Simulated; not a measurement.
The numbers below are computed, except where a source is named.
Re2+, configuration [Xe] 4f14 5d5.

Level of theory: scalar-relativistic Kohn-Sham, r2SCAN, spin-polarised, spherical densities, finite nucleus; open shells are filled with parallel spins first (spin-orbit coupling, left out, can overturn this in heavy ions); meta-GGA in the generalised Kohn-Sham scheme; Fermi nuclear charge, rms radius 5.3698 fm (a radial shooting solver on a logarithmic mesh with Libxc functionals).

Energy parts (eV):
part                       energy
total                  -454172.26
kinetic                 501736.65
electron-nucleus      -1122961.81
Hartree                 176053.07
exchange-correlation     -9000.17

Orbitals (lengths in bohr, moments of r in powers of bohr; r(90%) holds 90 % of the orbital's charge):
orbital  occ.  eigenvalue (eV)  r(90%)   <1/r>
1s up       1        -71747.10  0.0329   88.72
1s down     1        -71747.13  0.0329   88.72
2s up       1        -12479.63   0.118   20.78
2s down     1        -12479.23   0.118   20.78
2p up       3        -10891.13   0.111   18.75
2p down     3        -10890.82   0.111   18.75
3s up       1        -2911.723   0.289   7.707
3s down     1        -2911.706   0.289   7.707
3p up       3        -2441.142   0.296   7.094
3p down     3        -2441.093   0.296   7.094
3d up       5        -1906.532   0.278   6.689
3d down     5        -1906.321   0.278   6.688
4s up       1        -626.3514   0.632   3.270
4s down     1        -626.0679   0.632   3.269
4p up       3        -471.2963   0.680   2.971
4p down     3        -471.0561   0.680   2.970
4d up       5        -275.7253   0.748   2.646
4d down     5        -275.4332   0.748   2.646
4f up       7         -59.1686   0.960   2.158
4f down     7         -58.5753   0.946   2.169
5s up       1        -104.5358    1.50   1.278
5s down     1        -101.9392    1.48   1.296
5p up       3         -66.1886    1.77   1.078
5p down     3         -62.5733    1.74   1.101
5d up       5         -22.9759    2.69  0.7360
5d down     0         -17.8428    2.76  0.7450
6s up       0         -20.6940    3.80  0.4858
6p up       0         -13.2798    4.84  0.3797

The highest occupied level is 5d up at -22.976 eV. Summed over all electrons, <r^2> = 41.66 bohr^2, which gives a Langevin (diamagnetic) susceptibility term of -33 x 10^-6 cm^3/mol. For comparison, the ionisation energy in NIST's Atomic Spectra Database is 27 eV (theoretical). In exact Kohn-Sham theory the highest level is minus the ionisation energy, but local and semilocal functionals leave it too shallow, through self-interaction and a potential that decays too fast; potentials with the right tail come closer.

The calculation behind this needed 0.34 s (wall time) on one thread (processor not recorded).
